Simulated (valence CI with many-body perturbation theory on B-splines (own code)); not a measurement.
## Energy levels of Fl CI

Level of theory: valence CI with perturbative core correlation (CI+MBPT): four valence electrons over a frozen Dirac-Fock core [Ne], radial functions for each j: 11 s, 11 p, 10 d, 8 f, 5 g, 2 h, with the one-electron correlation potential Σ1 (screened to all orders), the two-electron term Σ2, the three-electron term Σ3, Breit, model QED; selected single and double excitations, second order for the rest, scaled by the run's own slope (own B-spline code, finite nucleus).

No measured spectrum was set against this ion. As an estimate, large intervals hold to a few tenths of a per cent, small ones and those within an open d or f shell to about a per cent. Among the levels kept, up to 1000 cm⁻¹ of a level comes from second order outside the variational space, and about a tenth of that is noise between levels of different J, which matters for small intervals. The start configuration was taken from a lighter ion of the sequence.

Levels 1 to 45 of 195, with energies above the lowest level, (3s^2 3p1/2^2) J=0. "Leading %" is the weight of the configuration and term that name the level; weights of strongly mixed levels are sums over their largest components and can fall short. In the jj column 3d3/2^4 stands for four electrons in 3d with j = 3/2. Lifetimes count E1, E2, E3, M1 and M2 decay at the calculated energies, and are blank where another channel may lead or the interval is too uncertain; long ones can be off by a factor of two.

```
No.  Configuration  Term  J  E (Ry)  Leading %  Lifetime    Second component                    Leading jj
  1        3s2 3p2    3P  0    0.00         67               33 % 3s2 3p2 1S          3s^2 3p1/2^2 (100 %)
  2        3s2 3p2    3P  1  243.17        100   5.44 ps                          3s^2 3p1/2 3p3/2 (100 %)
  3        3s2 3p2    1D  2  244.10         66   34.5 ps     34 % 3s2 3p2 3P      3s^2 3p1/2 3p3/2 (100 %)
  4         3s 3p3   3P°  2  267.66         48   12.6 ps     23 % 3s 3p3 5S°       3s 3p1/2^2 3p3/2 (97 %)
  5         3s 3p3   1P°  1  270.41         24   26.9 fs     21 % 3s 3p3 3D°       3s 3p1/2^2 3p3/2 (73 %)
  6      3s2 3p 3d   3F°  2  271.17         73   30.5 ps  19 % 3s2 3p 3d 1D°       3s^2 3p1/2 3d3/2 (98 %)
  7      3s2 3p 3d   3D°  1  278.26         37   2.44 fs  24 % 3s2 3p 3d 1P°       3s^2 3p1/2 3d3/2 (73 %)
  8      3s 3p2 3d    3D  1  296.40         49   6.89 ps   32 % 3s 3p2 3d 5F      3s 3p1/2^2 3d3/2 (100 %)
  9      3s 3p2 3d    3D  2  297.47         30   4.77 ps   16 % 3s 3p2 3d 3F      3s 3p1/2^2 3d3/2 (100 %)
 10      3s2 3p 3d   3P°  2  317.26         48    248 fs  35 % 3s2 3p 3d 3D°      3s^2 3p1/2 3d5/2 (100 %)
 11      3s2 3p 3d   3F°  3  317.64         46    285 fs  32 % 3s2 3p 3d 1F°      3s^2 3p1/2 3d5/2 (100 %)
 12      3s 3p2 3d    3D  3  341.84         40    283 fs   16 % 3s 3p2 3d 5D      3s 3p1/2^2 3d5/2 (100 %)
 13      3s 3p2 3d    3D  2  343.89         27    260 fs   23 % 3s 3p2 3d 3F      3s 3p1/2^2 3d5/2 (100 %)
 14        3s2 3p2    3P  2  488.74         66   1.30 ps     33 % 3s2 3p2 1D           3s^2 3p3/2^2 (99 %)
 15        3s2 3p2    1S  0  491.34         66   1.57 ps     33 % 3s2 3p2 3P           3s^2 3p3/2^2 (99 %)
 16         3s 3p3   3D°  2  509.27         50   25.2 fs     44 % 3s 3p3 5S°       3s 3p1/2 3p3/2^2 (94 %)
 17         3s 3p3   3D°  3  511.81         96   35.2 fs                           3s 3p1/2 3p3/2^2 (96 %)
 18         3s 3p3   3P°  0  512.78         79   23.1 fs  20 % 3s2 3p 3d 3P°       3s 3p1/2 3p3/2^2 (79 %)
 19         3s 3p3   1D°  2  514.41         48   11.2 fs  18 % 3s2 3p 3d 3D°       3s 3p1/2 3p3/2^2 (63 %)
 20         3s 3p3   3P°  1  514.85         23   15.7 fs     20 % 3s 3p3 3S°       3s 3p1/2 3p3/2^2 (70 %)
 21         3s 3p3   3P°  1  516.75         36   3.76 fs     26 % 3s 3p3 3S°       3s 3p1/2 3p3/2^2 (99 %)
 22      3s2 3p 3d   3F°  3  519.61         50   5.65 fs  38 % 3s2 3p 3d 1F°       3s^2 3p3/2 3d3/2 (96 %)
 23      3s2 3p 3d   3P°  1  521.19         38   2.69 fs  28 % 3s2 3p 3d 3D°       3s^2 3p3/2 3d3/2 (70 %)
 24      3s2 3p 3d   3P°  0  521.22         79   3.50 fs     21 % 3s 3p3 3P°       3s^2 3p3/2 3d3/2 (79 %)
 25      3s2 3p 3d   3D°  2  521.31         31   2.23 fs     29 % 3s 3p3 1D°       3s^2 3p3/2 3d3/2 (57 %)
 26      3s 3p2 3d    5F  2  535.89         36    115 fs   16 % 3s 3p2 3d 3F   3s 3p1/2 3p3/2 3d3/2 (88 %)
 27      3s 3p2 3d    5D  0  536.54         77    512 fs   14 % 3s 3p2 3d 3P   3s 3p1/2 3p3/2 3d3/2 (97 %)
 28      3s 3p2 3d    5D  1  536.78         47    181 fs   24 % 3s 3p2 3d 5F  3s 3p1/2 3p3/2 3d3/2 (100 %)
 29      3s 3p2 3d    5F  3  537.50         38    152 fs   36 % 3s 3p2 3d 3F  3s 3p1/2 3p3/2 3d3/2 (100 %)
 30      3s 3p2 3d    3G  4  539.73         34   2.40 ps   24 % 3s 3p2 3d 1G   3s 3p1/2 3p3/2 3d3/2 (99 %)
 31            3p4    3P  2  539.79         34   15.6 fs         17 % 3p4 1D        3p1/2^2 3p3/2^2 (52 %)
 32      3s 3p2 3d    3F  2  541.39         50   11.0 fs     10 % 3s2 3d2 3F   3s 3p1/2 3p3/2 3d3/2 (85 %)
 33            3p4    1S  0  541.87         38   13.7 fs         20 % 3p4 3P        3p1/2^2 3p3/2^2 (58 %)
 34      3s 3p2 3d    1F  3  542.69         28   4.71 fs   27 % 3s 3p2 3d 3G  3s 3p1/2 3p3/2 3d3/2 (100 %)
 35      3s 3p2 3d    3D  1  543.49         32   4.29 fs   14 % 3s 3p2 3d 5F  3s 3p1/2 3p3/2 3d3/2 (100 %)
 36      3s 3p2 3d    3F  3  543.71         26   4.82 fs   21 % 3s 3p2 3d 3D  3s 3p1/2 3p3/2 3d3/2 (100 %)
 37      3s 3p2 3d    3D  1  543.89         30   4.76 fs   26 % 3s 3p2 3d 5P  3s 3p1/2 3p3/2 3d3/2 (100 %)
 38      3s 3p2 3d    3D  2  544.58         18   3.14 fs   11 % 3s 3p2 3d 5P   3s 3p1/2 3p3/2 3d3/2 (83 %)
 39        3s2 3d2    3F  2  547.30         20   2.38 fs   19 % 3s 3p2 3d 3F   3s 3p1/2 3p3/2 3d3/2 (53 %)
 40      3s 3p2 3d    3D  1  547.88         34   2.29 fs   28 % 3s 3p2 3d 1P  3s 3p1/2 3p3/2 3d3/2 (100 %)
 41        3s2 3d2    3P  0  548.41         22   2.84 fs         22 % 3p4 1S           3s^2 3d3/2^2 (35 %)
 42        3s2 3d2    3F  2  552.58         36   1.61 fs   14 % 3s 3p2 3d 3F           3s^2 3d3/2^2 (52 %)
 43        3s2 3d2    3P  0  555.90         37   1.48 fs   29 % 3s 3p2 3d 3P           3s^2 3d3/2^2 (59 %)
 44      3s2 3p 3d   3F°  4  559.96         99   3.19 ps                           3s^2 3p3/2 3d5/2 (99 %)
 45      3s2 3p 3d   1D°  2  561.39         45    315 fs  42 % 3s2 3p 3d 3P°       3s^2 3p3/2 3d5/2 (99 %)
```

The ionisation energy to 3s2 3p 2P°_1/2 of the next ion comes out as 20344 eV. All 195 levels together are meant to be complete up to 846.75 Ry.

The calculation behind this took 1.9 min on one thread of Arm Neoverse V2. The host was shared with other jobs, which can slow a run.
